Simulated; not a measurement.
Nudged elastic band run: BClFH$_{3}$O

Input:

```yaml
crystal:
  periodic: [false, false, false]
  atoms:
    - { symbol: B, position_ang: [0.012165, -0.030472, 0.086748] }
    - { symbol: F, position_ang: [-0.121653, 0.51414, 1.324734] }
    - { symbol: H, position_ang: [1.063952, 0.117274, -0.479358] }
    - { symbol: Cl, position_ang: [-1.492794, 0.115464, -0.972286] }
    - { symbol: O, position_ang: [-0.039961, -1.713508, 0.461965] }
    - { symbol: H, position_ang: [-0.909077, -2.006757, 0.128675] }
    - { symbol: H, position_ang: [-0.073031, -1.782843, 1.432421] }
basis:
  gaussian: { orbitals: def2-SVP }
hamiltonian:
  xc: b3lyp
neb:
  order_check: false
  images: 7
  f_tol: 0.05
  max_iterations: 60
  final_atoms:
    - { symbol: B, position_ang: [-0.06667408, -0.43898032, -0.52944861] }
    - { symbol: F, position_ang: [0.01373957, -0.13314154, 2.38550694] }
    - { symbol: H, position_ang: [0.96637938, 0.16255008, -0.55563926] }
    - { symbol: Cl, position_ang: [-1.47942381, 0.15843444, -1.40284747] }
    - { symbol: O, position_ang: [-0.12957715, -1.60848486, 0.15659908] }
    - { symbol: H, position_ang: [-0.99179629, -2.04804258, 0.09241015] }
    - { symbol: H, position_ang: [0.12695339, -0.87903722, 1.83631817] }
  initial_path:
    images:
      - { positions_ang: [[0.012165, -0.030472, 0.086748], [-0.121653, 0.51414, 1.324734], [1.063952, 0.117274, -0.479358], [-1.492794, 0.115464, -0.972286], [-0.039961, -1.713508, 0.461965], [-0.909077, -2.006757, 0.128675], [-0.073031, -1.782843, 1.432421]] }
      - { positions_ang: [[0.01479773, -0.02470752, 0.06530372], [-0.0879589, 0.3840182, 1.41128628], [1.06198775, 0.07802725, -0.50654219], [-1.51508894, 0.09706922, -0.96378307], [-0.09224436, -1.68698461, 0.48138477], [-0.848097, -2.04202495, 0.04517926], [-0.09379528, -1.5920996, 1.45007022]] }
      - { positions_ang: [[0.01743046, -0.01894303, 0.04385945], [-0.05426481, 0.25389641, 1.49783856], [1.0600235, 0.03878051, -0.53372639], [-1.53738388, 0.07867444, -0.95528014], [-0.14452772, -1.66046123, 0.50080455], [-0.787117, -2.0772929, -0.03831647], [-0.11455956, -1.4013562, 1.46771944]] }
      - { positions_ang: [[0.02006319, -0.01317855, 0.02241517], [-0.02057071, 0.12377461, 1.58439084], [1.05805925, -0.00046624, -0.56091058], [-1.55967882, 0.06027966, -0.94677721], [-0.19681107, -1.63393784, 0.52022432], [-0.72613699, -2.11256085, -0.12181221], [-0.13532384, -1.2106128, 1.48536866]] }
      - { positions_ang: [[0.02269591, -0.00741406, 0.00097089], [0.01312338, -0.00634718, 1.67094312], [1.056095, -0.03971298, -0.58809477], [-1.58197376, 0.04188488, -0.93827428], [-0.24909443, -1.60741445, 0.5396441], [-0.66515699, -2.1478288, -0.20530794], [-0.15608812, -1.0198694, 1.50301788]] }
      - { positions_ang: [[0.00035342, -0.11530563, -0.13163398], [0.01327743, -0.03804577, 1.84958407], [1.0336661, 0.01085278, -0.57998089], [-1.55633627, 0.07102227, -1.05441758], [-0.21921511, -1.60768205, 0.44388284], [-0.74681682, -2.12288224, -0.13087842], [-0.08532774, -0.98466135, 1.58634296]] }
      - { positions_ang: [[-0.02198908, -0.22319719, -0.26423886], [0.01343148, -0.06974436, 2.02822503], [1.01123719, 0.06141855, -0.57186702], [-1.53069879, 0.10015966, -1.17056087], [-0.18933579, -1.60794965, 0.34812159], [-0.82847664, -2.09793569, -0.05644889], [-0.01456737, -0.94945331, 1.66966803]] }
      - { positions_ang: [[-0.04433158, -0.33108876, -0.39684374], [0.01358552, -0.10144295, 2.20686599], [0.98880828, 0.11198432, -0.56375314], [-1.5050613, 0.12929705, -1.28670417], [-0.15945647, -1.60821725, 0.25236033], [-0.91013646, -2.07298914, 0.01798063], [0.05619301, -0.91424527, 1.7529931]] }
      - { positions_ang: [[-0.06667408, -0.43898032, -0.52944861], [0.01373957, -0.13314154, 2.38550694], [0.96637938, 0.16255008, -0.55563926], [-1.47942381, 0.15843444, -1.40284747], [-0.12957715, -1.60848486, 0.15659908], [-0.99179629, -2.04804258, 0.09241015], [0.12695339, -0.87903722, 1.83631817]] }
```

Run as:

```bash
$ dft run input.yaml --threads 1 --pin off --max-ram 2048MiB --backend cpu --events-out ev --progress --plain --runs-dir out
```

Output, in part (warnings, iteration lines, the closing report on the highest movable image, with atoms numbered from 0):

```
NEB end point (image 0): max|allowed force component| = 2.865e-2 eV/Å (the criterion of neb.relax_end_points is 1.000e-2)
NEB end point (image 8): max|allowed force component| = 2.181e-2 eV/Å (the criterion of neb.relax_end_points is 1.000e-2)
NEB iter   1: max|band force component| = 5.126e0 eV/Å  barrier→ = 2.9389 eV  barrier← = 2.5894 eV  Δτ_max = 0.1997 Å  (228 SCF iters)
NEB iter   2: max|band force component| = 2.700e0 eV/Å  barrier→ = 1.6304 eV  barrier← = 1.2809 eV  Δτ_max = 0.1971 Å  (209 SCF iters)
NEB iter   3: max|band force component| = 2.556e0 eV/Å  barrier→ = 1.5239 eV  barrier← = 1.1744 eV  Δτ_max = 0.0995 Å  (198 SCF iters)
NEB iter   4: max|band force component| = 2.027e0 eV/Å  barrier→ = 1.1812 eV  barrier← = 0.8317 eV  Δτ_max = 0.1003 Å  (203 SCF iters)
NEB iter   5: max|band force component| = 2.392e0 eV/Å  barrier→ = 1.1163 eV  barrier← = 0.7668 eV  Δτ_max = 0.0501 Å  (199 SCF iters)
NEB iter   6: max|band force component| = 6.952e-1 eV/Å  barrier→ = 1.0463 eV  barrier← = 0.6967 eV  Δτ_max = 0.1006 Å  (204 SCF iters)
NEB iter   7: max|band force component| = 6.926e-1 eV/Å  barrier→ = 0.9536 eV  barrier← = 0.6041 eV  Δτ_max = 0.0879 Å  (204 SCF iters)
NEB iter   8: max|band force component| = 6.597e-1 eV/Å  barrier→ = 0.9182 eV  barrier← = 0.5686 eV  CI = image 3  Δτ_max = 0.1015 Å  (199 SCF iters)
NEB iter   9: max|band force component| = 9.820e-1 eV/Å  barrier→ = 1.0211 eV  barrier← = 0.6716 eV  CI = image 3  Δτ_max = 0.0271 Å  (203 SCF iters)
NEB iter  10: max|band force component| = 2.781e-1 eV/Å  barrier→ = 0.9888 eV  barrier← = 0.6393 eV  CI = image 3  Δτ_max = 0.0263 Å  (196 SCF iters)
NEB iter  11: max|band force component| = 1.482e-1 eV/Å  barrier→ = 0.9869 eV  barrier← = 0.6374 eV  CI = image 3  Δτ_max = 0.0149 Å  (186 SCF iters)
NEB iter  12: max|band force component| = 6.921e-2 eV/Å  barrier→ = 0.9858 eV  barrier← = 0.6363 eV  CI = image 3  Δτ_max = 0.0060 Å  (178 SCF iters)
NEB iter  13: max|band force component| = 3.076e-2 eV/Å  barrier→ = 0.9856 eV  barrier← = 0.6360 eV  CI = image 3  Δτ_max = 0.0000 Å  (334 SCF iters)
Total energy: -18005.93090851 eV, -661.7057560296 hartree
Atom 0 at    -0.009466    -0.290050    -0.076808 Å, force     0.030576    -0.027788     0.015593 eV/Å
Atom 1 at    -0.117506     0.069082     1.545087 Å, force    -0.000626    -0.009837     0.005011 eV/Å
Atom 2 at     1.043044     0.136703    -0.454167 Å, force    -0.008529     0.007156    -0.002368 eV/Å
Atom 3 at    -1.512849     0.222075    -0.913748 Å, force    -0.016990     0.007875    -0.009599 eV/Å
Atom 4 at    -0.012302    -1.720058     0.347387 Å, force    -0.007311     0.001087     0.000710 eV/Å
Atom 5 at    -0.837460    -2.162838     0.093807 Å, force     0.004068     0.004620     0.000219 eV/Å
Atom 6 at    -0.113859    -1.041616     1.441341 Å, force    -0.001189     0.016886    -0.009565 eV/Å
Dipole moment:    -0.123309    -0.476541     0.163331 e Å
```

The forces met the threshold. A vibrational analysis at the climbing image gives one clearly imaginary mode, 961i cm⁻¹: a first-order saddle point. The orbitals stay closed-shell, which can raise the energy where a bond breaks towards radicals; this wasn't checked here.

Final band (atoms are numbered from 1 in the order of the input):

```
image  path coordinate (Å)  energy (eV)  B1–F2 (Å)  O5–H7 (Å)  F2–H7 (Å)
    0                 0.00         0.00       1.36       0.97       2.30
    1                 0.34         0.08       1.38       0.98       1.90
    2                 0.69         0.49       1.47       1.04       1.47
    3                 1.03         0.99       1.66       1.29       1.12
    4                 1.32         0.75       1.93       1.55       0.98
    5                 1.61         0.51       2.26       1.75       0.94
    6                 1.90         0.39       2.56       1.87       0.94
    7                 2.19         0.36       2.78       1.88       0.93
    8                 2.48         0.35       2.93       1.85       0.93
```

The run took 4.2 min on 1 thread of Arm Neoverse V1, with other jobs on the host, peak memory 0.17 GiB.
